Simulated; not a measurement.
C4H6F2O, SMILES `F[C@@H]1CCO[C@H]1F`, relaxed with RKS PBE0-D4/def2-TZVP from a PBE-D4/def2-SVP geometry. The force threshold is 0.005 eV/Å; the program also tests the step.

The species carries charge 0 and has multiplicity 1.

Start:

```xyz
13

F    -1.265    1.402   -0.704
C     0.034    0.973   -0.448
C     0.228   -0.455   -0.946
C    -0.457   -1.270    0.160
O    -0.405   -0.446    1.347
C     0.190    0.767    1.064
F     1.563    0.733    1.344
H     0.747    1.715   -0.862
H     1.314   -0.668   -0.986
H    -0.208   -0.604   -1.952
H     0.046   -2.238    0.365
H    -1.524   -1.471   -0.072
H    -0.264    1.562    1.692
```

```tsv
step	energy (eV)	largest force (eV/Å)	largest move (Å)
1	-11719.1249	0.575	0.000
2	-11719.1757	0.249	0.026
3	-11719.1817	0.047	0.016
4	-11719.1821	0.018	0.008
5	-11719.1827	0.025	0.021
6	-11719.1829	0.025	0.015
7	-11719.1831	0.014	0.016
8	-11719.1831	0.008	0.006
9	-11719.1831	0.001	0.001
```

End:

```xyz
13

F    -1.210    1.450   -0.725
C     0.056    0.970   -0.445
C     0.205   -0.448   -0.949
C    -0.437   -1.270    0.165
O    -0.444   -0.428    1.327
C     0.165    0.764    1.057
F     1.518    0.704    1.368
H     0.788    1.679   -0.833
H     1.267   -0.680   -1.050
H    -0.276   -0.580   -1.918
H     0.118   -2.182    0.391
H    -1.474   -1.532   -0.055
H    -0.277    1.553    1.667
```

It took 19 s on 4 threads of an AMD EPYC 9R45 on a shared host, with 0.81 GiB of host memory at the peak.
